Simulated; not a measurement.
Reactions of C$_{3}$H$_{6}$AlFSi, SMILES `C#C[SiH2][CH](F)[AlH2]`.

Isolated molecules relaxed with PBE0-D4/def2-TZVP; ΔE leaves out vibrations. CCSD(T)/CBS adds triple-zeta CCSD(T) − MP2 to the extrapolated MP2 energy (def2 sets, frozen cores). This one scheme is used for every species. Functionals use def2-TZVPP. B3LYP here is the variant with VWN-RPA as its local correlation; programs differ in this. Each species was taken in one conformer, which may not be the lowest.

```csv
reaction,CCSD(T)/CBS(def2) (eV)
`C#C[SiH2][CH](F)[AlH2]` + `O=CO` → `C#CC(=O)O` + `F[CH]([AlH2])[SiH3]`,0.89
`C#C[SiH2][CH](F)[AlH2]` + `CBN` → `C#C[SiH2]N` + `CB[CH](F)[AlH2]`,0.72
`C#C[SiH2][CH](F)[AlH2]` → `FC[C]1=[C]([SiH3])[AlH]1`,-0.03
`C#C[SiH2][CH](F)[AlH2]` + H₂ → `C#C[SiH3]` + `F[CH2][AlH2]`,?
`C#C[SiH2][CH](F)[AlH2]` + `CS[SiH3]` → `C#C[SiH2]S[SiH3]` + `C[CH](F)[AlH2]`,-0.73
```

Problem. Fill in the missing values. (An estimate is asked.)

Solution. The program gave: `C#C[SiH2][CH](F)[AlH2]` + H₂ → `C#C[SiH3]` + `F[CH2][AlH2]`: -0.04 eV.

Largest T1 diagnostic: 0.016, for `C#CC(=O)O`.

Wall-clock times of runs on species here: PBE0-D4/def2-TZVP vibrational analysis (10 runs), 0.15 s to 3 min each. They ran on 2 to 4 threads of various AMD EPYC, Arm Neoverse and Intel Xeon processors (where recorded). Some shared hosts; development build.
